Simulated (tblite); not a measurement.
Record of a relaxation.

Compound: C4H9BF2O2.
Numbering: `[CH3:1][CH2:2][O:3][C@H:4]([CH3:5])[O:6][B:7]([F:8])[F:9]` (hydrogens: H10, H11, H12 on C1; H13, H14 on C2; H15 on C4; H16, H17, H18 on C5)

Computed with GFN2-xTB (tblite), gas phase: L-BFGS steps from a force-field or distance-geometry start until the largest atomic force falls under 0.01 eV/Å. 6 of its 104 geometries are shown.

Step 0: E = -872.8113 eV, largest atomic force 4.021 eV/Å
```
atom  x, y, z in Å  |  force x, y, z in eV/Å
C1     -2.429    0.774    0.679   -0.968   0.354   0.457
C2     -1.302    0.192   -0.145   -0.181   0.032   0.396
O3     -0.126    0.131    0.667   -0.152  -0.110  -1.509
C4      0.931   -0.479   -0.048   -0.169  -1.393   1.036
C5      1.073   -1.923    0.469    0.378  -0.673  -0.080
O6      2.134    0.192    0.237   -0.125   3.406  -2.133
B7      2.152    1.489   -0.472    0.473   0.172   0.595
F8      1.649    2.677    0.186    1.461  -3.026  -2.130
F9      2.719    1.575   -1.795   -1.622   0.060   3.445
H10    -3.361    0.826    0.063    0.762  -0.042   0.480
H11    -2.177    1.801    1.014   -0.136  -0.699  -0.142
H12    -2.642    0.139    1.570    0.251   0.541  -0.675
H13    -1.602   -0.830   -0.461    0.281   0.343  -0.071
H14    -1.124    0.838   -1.026    0.043  -0.289   0.106
H15     0.767   -0.549   -1.147   -0.187   0.421   0.353
H16     0.146   -2.495    0.259    0.573   0.434   0.091
H17     1.928   -2.415   -0.045   -0.601   0.314   0.385
H18     1.255   -1.934    1.558   -0.084   0.154  -0.603
```

Step 21: E = -874.0727 eV, largest atomic force 0.173 eV/Å
```
atom  x, y, z in Å  |  force x, y, z in eV/Å
C1     -2.492    0.820    0.693    0.040  -0.017  -0.051
C2     -1.481    0.179   -0.243    0.078  -0.053   0.029
O3     -0.336   -0.122    0.541    0.046   0.032   0.043
C4      0.777   -0.618   -0.122   -0.014  -0.032   0.046
C5      1.221   -1.924    0.533   -0.023   0.002  -0.060
O6      1.830    0.329   -0.062   -0.046   0.105  -0.113
B7      2.219    1.520   -0.441    0.058  -0.074   0.125
F8      2.112    2.614    0.307   -0.069  -0.155  -0.036
F9      2.924    1.724   -1.554   -0.086  -0.072   0.021
H10    -3.455    0.939    0.202    0.071   0.019   0.008
H11    -2.114    1.788    1.011   -0.092  -0.027   0.049
H12    -2.604    0.178    1.564   -0.053   0.086  -0.016
H13    -1.871   -0.763   -0.656   -0.080   0.051  -0.066
H14    -1.218    0.849   -1.073   -0.019   0.005   0.033
H15     0.544   -0.792   -1.190    0.030   0.003   0.037
H16     0.405   -2.641    0.445    0.079   0.054   0.011
H17     2.096   -2.310    0.019    0.052   0.004   0.081
H18     1.435   -1.765    1.588    0.029   0.069  -0.141
```

Step 41: E = -874.3158 eV, largest atomic force 0.684 eV/Å
```
atom  x, y, z in Å  |  force x, y, z in eV/Å
C1     -2.512    0.910    0.698   -0.145  -0.007   0.036
C2     -1.489    0.258   -0.213   -0.186   0.048   0.041
O3     -0.464   -0.393    0.527    0.250   0.345   0.059
C4      0.596   -0.805   -0.251   -0.042   0.226  -0.161
C5      1.448   -1.778    0.544    0.115   0.151   0.007
O6      1.418    0.264   -0.740   -0.279  -0.573   0.248
B7      2.123    1.295   -0.386    0.031   0.313  -0.342
F8      2.048    2.138    0.632   -0.122  -0.261   0.148
F9      3.005    1.650   -1.317    0.300   0.330   0.045
H10    -3.395    1.153    0.106    0.083   0.086   0.030
H11    -2.127    1.819    1.151    0.051  -0.057   0.032
H12    -2.817    0.220    1.477    0.075  -0.042   0.088
H13    -1.990   -0.516   -0.801   -0.078  -0.065  -0.323
H14    -1.057    1.015   -0.878    0.051  -0.071  -0.063
H15     0.243   -1.225   -1.211   -0.100  -0.290   0.157
H16     0.933   -2.714    0.695   -0.148  -0.148  -0.107
H17     2.380   -1.937    0.013    0.058  -0.098   0.007
H18     1.647   -1.346    1.517    0.087   0.113   0.100
```

Step 62: E = -874.5480 eV, largest atomic force 0.163 eV/Å
```
atom  x, y, z in Å  |  force x, y, z in eV/Å
C1     -2.452    0.915    0.711   -0.023   0.001  -0.013
C2     -1.435    0.351   -0.272   -0.011  -0.018   0.027
O3     -0.342   -0.202    0.459   -0.072  -0.033  -0.073
C4      0.624   -0.829   -0.297   -0.015  -0.086   0.021
C5      1.456   -1.748    0.594    0.077   0.039   0.071
O6      1.486    0.098   -0.966   -0.018   0.027   0.059
B7      1.992    1.211   -0.474    0.072   0.109   0.098
F8      1.755    1.758    0.711   -0.049  -0.110  -0.043
F9      2.845    1.893   -1.219    0.008   0.033  -0.091
H10    -3.311    1.284    0.155    0.003  -0.024   0.048
H11    -2.030    1.733    1.288    0.099  -0.029  -0.068
H12    -2.776    0.145    1.410    0.039   0.002  -0.111
H13    -1.893   -0.448   -0.877    0.008   0.027   0.033
H14    -1.087    1.136   -0.961    0.045  -0.048   0.122
H15     0.180   -1.403   -1.128   -0.077   0.001  -0.031
H16     0.914   -2.663    0.821   -0.047   0.084  -0.057
H17     2.384   -1.990    0.082   -0.047  -0.033   0.008
H18     1.681   -1.234    1.524    0.008   0.058  -0.002
```

Step 82: E = -874.5760 eV, largest atomic force 0.064 eV/Å
```
atom  x, y, z in Å  |  force x, y, z in eV/Å
C1     -2.409    0.911    0.705    0.002  -0.014  -0.020
C2     -1.437    0.347   -0.316    0.048  -0.014   0.014
O3     -0.396   -0.289    0.413    0.024   0.007   0.055
C4      0.612   -0.867   -0.325    0.000  -0.010   0.016
C5      1.466   -1.701    0.620   -0.007  -0.020   0.002
O6      1.423    0.103   -0.998   -0.012   0.006   0.009
B7      1.938    1.194   -0.461   -0.038  -0.024   0.003
F8      1.777    1.610    0.786    0.006  -0.006   0.021
F9      2.688    1.976   -1.216    0.023   0.044  -0.040
H10    -3.267    1.351    0.206   -0.017   0.010  -0.012
H11    -1.911    1.669    1.304   -0.006  -0.006  -0.010
H12    -2.740    0.115    1.366   -0.033   0.009  -0.011
H13    -1.923   -0.394   -0.970   -0.019   0.028   0.022
H14    -1.025    1.147   -0.945   -0.001  -0.008  -0.012
H15     0.208   -1.484   -1.147   -0.009   0.022  -0.037
H16     0.890   -2.554    0.965   -0.003  -0.013   0.010
H17     2.358   -2.040    0.103    0.017  -0.019   0.001
H18     1.741   -1.089    1.474    0.025   0.009  -0.013
```

Step 103: E = -874.5835 eV, largest atomic force 0.008 eV/Å
```
atom  x, y, z in Å  |  force x, y, z in eV/Å
C1     -2.416    0.925    0.685   -0.002   0.000  -0.001
C2     -1.418    0.340   -0.299   -0.001  -0.001   0.001
O3     -0.392   -0.307    0.446    0.000   0.001   0.000
C4      0.613   -0.877   -0.304    0.002   0.001  -0.001
C5      1.488   -1.717    0.616   -0.001   0.002   0.000
O6      1.399    0.108   -0.985    0.004   0.007  -0.001
B7      1.906    1.206   -0.453    0.000  -0.002   0.000
F8      1.816    1.582    0.814    0.001  -0.005  -0.005
F9      2.574    2.037   -1.236    0.002  -0.005   0.004
H10    -3.227    1.405    0.146    0.001   0.003   0.000
H11    -1.921    1.655    1.318   -0.001  -0.006   0.003
H12    -2.819    0.137    1.315   -0.001   0.001  -0.002
H13    -1.901   -0.396   -0.960   -0.002  -0.001   0.003
H14    -0.984    1.132   -0.924   -0.003  -0.002  -0.002
H15     0.199   -1.487   -1.128    0.000   0.003  -0.001
H16     0.895   -2.526    1.031    0.002   0.004   0.002
H17     2.326   -2.121    0.057   -0.002   0.000  -0.001
H18     1.852   -1.089    1.424   -0.001   0.001   0.000
```

**Question.** Summarise the path.

**Answer.** The energy falls by 1.7722 eV from step 0 to step 103; nine tenths of that is first reached at step 44. It rises by more than 0.2 meV at step 36. The largest force goes from 4.021 to 0.008 eV/Å. Among the bonds O6–B7 changes most, from 1.479 to 1.321 Å; the atoms move by 0.755 Å rms after alignment.

The cost below is that of the whole relaxation. Hardware: one thread of an Arm Neoverse V1, no GPU, shared host with 32 logical CPUs at a one-minute load of 5.6. Cost: 0.68 s.
